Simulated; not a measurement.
Input (HF/def2-QZVPPD): A basis named .json is the Basis Set Exchange file of that set.

Input:
```yaml
crystal:
  periodic: [false, false, false]
  atoms:
    - {symbol: Mg, position_ang: [0.76862717, 0.74646260, 1.00834911]}
    - {symbol: Cl, position_ang: [0.69058726, -0.01949835, -1.26968230]}
    - {symbol: Cl, position_ang: [-1.23314762, -0.50741643, 0.55790645]}
basis:
  gaussian:
    orbitals: def2-QZVPPD.json
hamiltonian:
  xc: hf
magnetization: {spin_polarized: true, initial_magnetization: 2}
```

Output:

```
WARN dft: RAYON_NUM_THREADS=1 ignored (pool sized by the plan → 1); use --threads N
Functional definition: HF
integrals: 0.18 GiB planned
1349 factors; their error is unknown
mean field: 1.20 GiB planned
mean field evaluation 1: about -30439.9736 eV, gradient 9.0e0 eV
mean field evaluation 2: about -30440.8379 eV, gradient 3.8e0 eV
mean field evaluation 4: about -30441.0414 eV, gradient 5.3e-1 eV
mean field evaluation 8: about -30441.3583 eV, gradient 6.5e-1 eV
mean field evaluation 16: about -30441.3586 eV, gradient 2.3e-5 eV
mean field evaluation 32: about -30436.3096 eV, gradient 1.8e1 eV
mean field evaluation 64: about -30441.0477 eV, gradient 1.8e-1 eV
mean field -30441.35856109 eV, -1118.6992932261 hartree, gradient 2.0e-5 eV, S^2 2.026699; 0 other end points of the search recorded, 0 dependent functions left out
reference -30441.35856109 eV, -1118.6992932261 hartree; 24, 22 occupied and 197, 199 virtual orbitals, 1349 factors
Total energy: -30441.35856109 eV, -1118.6992932261 hartree
```
